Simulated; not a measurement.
Program: an electronic-structure code. Geometries: PBE0-D4/def2-TZVP. ΔE: electronic, gas phase. CCSD(T)/CBS adds triple-zeta CCSD(T) − MP2 to the extrapolated MP2 energy (def2 sets, frozen cores). Functionals use def2-TZVPP. B3LYP here is the variant with VWN-RPA as its local correlation; programs differ in this. HSE06 is defined as in plane-wave codes. Scalar relativity is left out up to krypton. One conformer a species, not always the lowest.

Consider the redistribution: `[SiH3][CH2][ZnH]` + `N[Si](N)(N)Cl` → `N[Si](N)([SiH3])Cl` + `N[CH2][ZnH]`.

```tsv
level	ΔE (kJ/mol)	difference from CCSD(T)/CBS
B97M-V	184.6	-2.3
PBE0-D4	173.1	-13.8
r2SCAN0-D4	189.8	2.9
HSE06-D4	172.8	-14.1
ωB97X-V	180.2	-6.7
revPBE	156.5	-30.4
BLYP	166.1	-20.8
B3LYP	176.8	-10.1
HSE06	172.6	-14.3
BHLYP	190.1	3.2
CAM-B3LYP	185.5	-1.4
CCSD(T)/def2-SVP	169.0	-17.9
CCSD/def2-TZVPP	187.8	0.9
MP2/def2-QZVPP	198.8	11.9
MP2/CBS(def2)	199.1	12.2
CCSD/CBS(def2)	188.9	2.0
CCSD(T)/CBS	186.9	0
```

Largest T1 diagnostic among the species: 0.014.

From BLYP to BHLYP (50 % exact exchange), in def2-TZVPP and without D4, ΔE moves by +24.0 kJ/mol. At CCSD(T), def2-SVP lies −17.9 kJ/mol from the extrapolated value and def2-TZVPP −1.2 kJ/mol. Leaving LDA and LC-ωPBE aside and taking each functional with its dispersion term where it has one, the values, not all of them listed here, spread over 29.7 kJ/mol, from PBE-D4 to ωB97M-V. LDA lies +9.8 kJ/mol from PBE without D4.

CCSD(T)/CBS has its own doubt, a few kJ/mol, so smaller differences from it don't rank the levels.

Wall-clock times of runs on species here (8 to 12 atoms): PBE-D4/def2-TZVPP single point (4 runs), 1.6 to 3.6 s each on 2 to 4 threads; CCSD(T)/def2-SVP single point (2 runs), 3.9 to 7 s each on 4 threads; wB97M-V/def2-TZVPP single point (4 runs), 6 to 17 s each on 2 to 4 threads; CCSD(T)/def2-TZVPP single point (2 runs), 2.3 to 4.6 min each on 4 threads. They ran on various Arm Neoverse and Intel Xeon processors. The hosts were shared with other jobs. The program was a development build.
